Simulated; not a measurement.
**Nudged elastic band run: C₂H₆FSi, charge +1**

The input (input.yaml):

```yaml
crystal:
  periodic: [false, false, false]
  atoms:
    - { symbol: C, position_ang: [-0.880025, 1.268597, -0.625097] }
    - { symbol: Si, position_ang: [0.13918, -0.218711, -0.449603] }
    - { symbol: C, position_ang: [0.757267, -1.075449, 1.022005] }
    - { symbol: F, position_ang: [0.563874, -0.886237, -1.821801] }
    - { symbol: H, position_ang: [-1.798066, 1.015612, -1.186435] }
    - { symbol: H, position_ang: [-1.147303, 1.703566, 0.349143] }
    - { symbol: H, position_ang: [-0.334471, 2.014256, -1.231758] }
    - { symbol: H, position_ang: [0.436989, -0.582883, 1.951835] }
    - { symbol: H, position_ang: [1.861123, -1.116902, 0.981425] }
    - { symbol: H, position_ang: [0.401423, -2.121848, 1.010285] }
total_charge: 1
basis:
  gaussian: { orbitals: def2-SVP }
hamiltonian:
  xc: pbe0
  dispersion: d4
neb:
  order_check: false
  images: 7
  f_tol: 0.05
  max_iterations: 60
  final_atoms:
    - { symbol: C, position_ang: [-0.88566942, 1.26417821, -0.62594488] }
    - { symbol: Si, position_ang: [0.28086988, -0.10670897, -0.42312751] }
    - { symbol: C, position_ang: [0.63841297, -1.1695198, 0.9995196] }
    - { symbol: F, position_ang: [1.13702029, -0.43349941, -1.7151109] }
    - { symbol: H, position_ang: [-1.45040378, 1.46601543, 0.29608251] }
    - { symbol: H, position_ang: [-0.33322219, 2.17075761, -0.93344004] }
    - { symbol: H, position_ang: [-1.58545344, 1.02692507, -1.44816321] }
    - { symbol: H, position_ang: [0.02018721, -0.91324451, 1.87239258] }
    - { symbol: H, position_ang: [1.70889148, -1.08010642, 1.26029648] }
    - { symbol: H, position_ang: [0.46935799, -2.22479622, 0.71749436] }
  initial_path:
    images:
      - { positions_ang: [[-0.880025, 1.268597, -0.625097], [0.13918, -0.218711, -0.449603], [0.757267, -1.075449, 1.022005], [0.563874, -0.886237, -1.821801], [-1.798066, 1.015612, -1.186435], [-1.147303, 1.703566, 0.349143], [-0.334471, 2.014256, -1.231758], [0.436989, -0.582883, 1.951835], [1.861123, -1.116902, 0.981425], [0.401423, -2.121848, 1.010285]] }
      - { positions_ang: [[-0.89034317, 1.28812246, -0.64330515], [0.15256573, -0.18972084, -0.4208618], [0.75017625, -1.11246405, 1.03022533], [0.65850528, -0.7966921, -1.78237037], [-1.83980522, 1.03298443, -1.01254717], [-1.03104538, 1.83815585, 0.23123257], [-0.46853723, 1.9127571, -1.36407169], [0.39130451, -0.68691763, 1.96658556], [1.84922663, -1.12792274, 1.03542036], [0.42794361, -2.15830148, 0.95969135]] }
      - { positions_ang: [[-0.90066134, 1.30764793, -0.66151329], [0.16595145, -0.16073068, -0.3921206], [0.74308551, -1.14947911, 1.03844567], [0.75313655, -0.7071472, -1.74293975], [-1.88154444, 1.05035685, -0.83865935], [-0.91478777, 1.9727457, 0.11332214], [-0.60260346, 1.8112582, -1.49638537], [0.34562001, -0.79095227, 1.98133613], [1.83733026, -1.13894348, 1.08941573], [0.45446422, -2.19475495, 0.9090977]] }
      - { positions_ang: [[-0.9109795, 1.32717339, -0.67972144], [0.17933718, -0.13174052, -0.36337941], [0.73599476, -1.18649416, 1.046666], [0.84776783, -0.61760229, -1.70350912], [-1.92328367, 1.06772928, -0.66477152], [-0.79853015, 2.10733555, -0.00458829], [-0.73666969, 1.7097593, -1.62869906], [0.29993552, -0.8949869, 1.99608669], [1.82543389, -1.14996421, 1.14341109], [0.48098483, -2.23120843, 0.85850406]] }
      - { positions_ang: [[-0.92129767, 1.34669885, -0.69792959], [0.19272291, -0.10275036, -0.33463821], [0.72890402, -1.22350921, 1.05488633], [0.94239911, -0.52805739, -1.66407849], [-1.96502289, 1.0851017, -0.4908837], [-0.68227253, 2.2419254, -0.12249873], [-0.87073592, 1.60826041, -1.76101274], [0.25425103, -0.99902154, 2.01083725], [1.81353752, -1.16098495, 1.19740646], [0.50750544, -2.26766191, 0.80791041]] }
      - { positions_ang: [[-0.91239061, 1.32606869, -0.67993341], [0.21475965, -0.10374001, -0.35676053], [0.70628125, -1.21001186, 1.04104465], [0.9910544, -0.5044179, -1.6768366], [-1.83636811, 1.18033014, -0.29414214], [-0.59500995, 2.22413345, -0.32523405], [-1.0494153, 1.46292657, -1.68280036], [0.19573507, -0.97757728, 1.97622609], [1.78737601, -1.14076532, 1.21312896], [0.49796858, -2.25694548, 0.7853064]] }
      - { positions_ang: [[-0.90348354, 1.30543853, -0.66193723], [0.23679639, -0.10472967, -0.37888286], [0.68365849, -1.19651451, 1.02720296], [1.0397097, -0.4807784, -1.6895947], [-1.70771333, 1.27555857, -0.09740059], [-0.50774736, 2.2063415, -0.52796938], [-1.22809468, 1.31759274, -1.60458797], [0.13721912, -0.95613302, 1.94161492], [1.7612145, -1.12054569, 1.22885147], [0.48843172, -2.24622906, 0.76270239]] }
      - { positions_ang: [[-0.89457648, 1.28480837, -0.64394105], [0.25883314, -0.10571932, -0.40100518], [0.66103573, -1.18301715, 1.01336128], [1.08836499, -0.4571389, -1.7023528], [-1.57905855, 1.370787, 0.09934096], [-0.42048477, 2.18854955, -0.73070471], [-1.40677406, 1.1722589, -1.52637559], [0.07870317, -0.93468876, 1.90700375], [1.73505299, -1.10032605, 1.24457397], [0.47889485, -2.23551264, 0.74009838]] }
      - { positions_ang: [[-0.88566942, 1.26417821, -0.62594488], [0.28086988, -0.10670897, -0.42312751], [0.63841297, -1.1695198, 0.9995196], [1.13702029, -0.43349941, -1.7151109], [-1.45040378, 1.46601543, 0.29608251], [-0.33322219, 2.17075761, -0.93344004], [-1.58545344, 1.02692507, -1.44816321], [0.02018721, -0.91324451, 1.87239258], [1.70889148, -1.08010642, 1.26029648], [0.46935799, -2.22479622, 0.71749436]] }
```

Launched with:

```bash
$ dft run input.yaml --threads 1 --pin off --max-ram 2048MiB --backend cpu --events-out ev --progress --plain --runs-dir out
```

Output, in part (warnings, iteration lines, the closing report on the highest movable image, with atoms numbered from 0):

```
NEB end point (image 0): max|allowed force component| = 3.145e-3 eV/Å (the criterion of neb.relax_end_points is 1.000e-2)
NEB end point (image 8): max|allowed force component| = 2.018e-3 eV/Å (the criterion of neb.relax_end_points is 1.000e-2)
NEB iter   1: max|band force component| = 4.748e0 eV/Å  barrier→ = 0.8833 eV  barrier← = 0.8833 eV  Δτ_max = 0.1145 Å  (216 SCF iters)
NEB iter   2: max|band force component| = 9.875e-1 eV/Å  barrier→ = 0.0626 eV  barrier← = 0.0626 eV  Δτ_max = 0.1184 Å  (172 SCF iters)
NEB iter   3: max|band force component| = 2.190e-1 eV/Å  barrier→ = 0.0058 eV  barrier← = 0.0058 eV  CI = image 6  Δτ_max = 0.0584 Å  (171 SCF iters)
NEB iter   4: max|band force component| = 2.065e-1 eV/Å  barrier→ = 0.0029 eV  barrier← = 0.0029 eV  CI = image 4  Δτ_max = 0.0310 Å  (171 SCF iters)
NEB iter   5: max|band force component| = 8.501e-2 eV/Å  barrier→ = -0.0004 eV  barrier← = -0.0004 eV  CI = image 7  Δτ_max = 0.0065 Å  (168 SCF iters)
NEB iter   6: max|band force component| = 3.442e-2 eV/Å  barrier→ = -0.0004 eV  barrier← = -0.0004 eV  CI = image 7  Δτ_max = 0.0000 Å  (341 SCF iters)
Total energy: -12745.70337145 eV, -468.3959595527 hartree
Atom 0 at    -0.898770     1.250761    -0.634071 Å, force    -0.000451     0.007896     0.001325 eV/Å
Atom 1 at     0.268552    -0.119685    -0.432250 Å, force    -0.002085    -0.003765    -0.006206 eV/Å
Atom 2 at     0.648422    -1.157936     1.002639 Å, force     0.002447    -0.000565     0.001510 eV/Å
Atom 3 at     1.114934    -0.459294    -1.727388 Å, force    -0.001824     0.001936     0.003253 eV/Å
Atom 4 at    -1.608385     1.313065     0.204819 Å, force     0.006015    -0.001304    -0.008951 eV/Å
Atom 5 at    -0.323068     2.195012    -0.687305 Å, force    -0.007843    -0.007036     0.001360 eV/Å
Atom 6 at    -1.438954     1.151378    -1.591530 Å, force     0.004720     0.000896     0.007278 eV/Å
Atom 7 at     0.052207    -0.879263     1.883891 Å, force     0.000404     0.001800     0.000704 eV/Å
Atom 8 at     1.725543    -1.077878     1.236807 Å, force    -0.000319    -0.000610     0.000261 eV/Å
Atom 9 at     0.459509    -2.216160     0.744387 Å, force    -0.001064     0.000753    -0.000533 eV/Å
Dipole moment:    -0.308464     0.131736     0.486248 e Å
```

The forces met the threshold. The highest image is an end point: on this band no image between the ends rises above it. Inner images lie up to 0.002 eV below the lower end, so the ends aren't the lowest states on this path. Limits of this set-up: the dipole of an ion depends on the origin.

Final band (atoms are numbered from 1 in the order of the input):

```tsv
image	path coordinate (Å)	energy (eV)	dihedral H6–C1–Si2–F4 (°)
0	0.00	0.000	-180
1	0.41	-0.001	-166
2	0.82	-0.001	-152
3	1.23	-0.002	-137
4	1.64	-0.002	-121
5	2.06	-0.002	-104
6	2.47	-0.001	-88
7	2.88	0.000	-72
8	3.28	0.000	-57
```

Run time: 2.5 min on 1 thread of Arm Neoverse V1 (shared host), peak memory 0.17 GiB.
